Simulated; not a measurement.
All-electron atom: Kr2+ in [Ar] 3d9 4s2 4p4 5s1 (not the ground configuration).

All-electron calculation, Dirac Kohn-Sham, LDA (Slater exchange, Perdew-Zunger correlation), spin-unpolarised, spherical densities, point nucleus; open shells fill j = l - 1/2 first. Program: a radial shooting solver on a logarithmic mesh with Libxc functionals.

Energy parts (hartree):
total: -2781.83992
kinetic: 2856.28626
electron-nucleus: -6672.53640
Hartree: 1125.67937
exchange-correlation: -91.26915

Orbitals (lengths in bohr, moments of r in powers of bohr; <r^-3> diverges for s and p1/2):
orbital	occ.	eigenvalue (hartree)	<r^-3>	small-component weight
1s1/2	2	-521.1345	-	1.70e-02
2s1/2	2	-70.28349	-	3.38e-03
2p1/2	2	-63.75093	-	3.38e-03
2p3/2	4	-61.77693	1426	3.30e-03
3s1/2	2	-11.36826	-	8.45e-04
3p1/2	2	-9.05935	-	7.97e-04
3p3/2	4	-8.76047	218.0	7.74e-04
3d3/2	4	-4.72700	28.99	6.63e-04
3d5/2	5	-4.67646	28.00	6.57e-04
4s1/2	2	-2.00471	-	1.67e-04
4p1/2	2	-1.42676	-	1.35e-04
4p3/2	2	-1.39041	26.63	1.31e-04
4d3/2	0	-0.60529	1.830	6.55e-05
4d5/2	0	-0.60219	1.770	6.49e-05
5s1/2	1	-0.56451	-	3.69e-05
5p1/2	0	-0.42889	-	2.91e-05
5p3/2	0	-0.42263	4.613	2.87e-05
6s1/2	0	-0.23790	-	1.48e-05
4f5/2	0	-0.19514	0.02014	1.03e-05
4f7/2	0	-0.19513	0.02012	1.03e-05

The highest occupied level is 5s1/2 at -15.361 eV. The configuration is held as typed, so some empty levels lie below it. The density falls to 0.001 e/bohr^3 at r = 4.36 bohr.

Cost: the run behind this took 0.11 s of wall time on one thread (processor not recorded).
